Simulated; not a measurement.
One start relaxed at several levels (unnamed code in def2-TZVP with def2 ECPs; correlated levels with the program's default frozen cores; PBE unrestricted, r2SCAN unrestricted, B3LYP (VWN5) unrestricted, PBE0 unrestricted, CCSD(T) unrestricted): ZrO, multiplicity 1.

```xyz
2

Zr    -0.0013     0.0157    -1.0692
O      0.0013    -0.0157     1.0692
```
Charge 0, spin multiplicity 1.

CCSD(T) started from a stationary point reached with PBE0/def2-TZVP with def2 ECPs. Bonds are judged by distance (1.2 times the sum of covalent radii, 1.32 for bridging hydrogen, 1.5 where pieces are held stiffly; atoms across a flat four-ring of two O, N, S or halogen bridges, and doubly bridged s-block atoms, are not joined).

The multiplicity alone is fixed; the levels may sit in different spatial states.

```csv
level,first stationary point,lowering from it (kcal/mol),final structure,point group,O–Zr bonds (Å),lowest mode (cm⁻¹),"rough cost (core-s, shared machine)"
PBE,minimum,0.0,same bonds,C∞v,1.732,963,20
r2SCAN,minimum,0.0,same bonds,C∞v,1.727,982,40
B3LYP (VWN5),minimum,0.0,same bonds,C∞v,1.726,983,20
PBE0,minimum,0.0,same bonds,C∞v,1.713,1007,10
CCSD(T),minimum,0.0,same bonds,C∞v,1.747,939,1000 (from a pre-relaxed start)
```

Spin–orbit coupling is left out, which matters for heavy atoms.
PBE, B3LYP (VWN5): No other multiplicity that converged ends lower.
PBE: With <S²> = 0.72, this M_S = 0 solution mixes singlet and triplet and is not a pure singlet.
r2SCAN: At this level the state lies 0.95 kcal/mol above the end found at multiplicity 3.
r2SCAN: With <S²> = 0.85, this M_S = 0 solution mixes singlet and triplet and is not a pure singlet.
B3LYP (VWN5): With <S²> = 0.66, this M_S = 0 solution mixes singlet and triplet and is not a pure singlet.
PBE0: At this level the state lies 0.63 kcal/mol above the end found at multiplicity 3.
PBE0: With <S²> = 0.73, this M_S = 0 solution mixes singlet and triplet and is not a pure singlet.
CCSD(T): The run changed reference solution on the way and ended in a higher state, 5.09 kcal/mol above the end found at multiplicity 3. Before the change it had reached −121.94854 Eh, below the multiplicity 3 end (−121.93397 Eh). The CCSD(T) bond length and mode in the table therefore belong to that higher state, not to the lowest singlet; the measured ground state of ZrO is the closed-shell ¹Σ⁺.
CCSD(T): With <S²> = 1.01 for the reference, this M_S = 0 solution mixes singlet and triplet and is not a pure singlet.
CCSD(T): Frozen orbitals beyond the core potentials: 1.
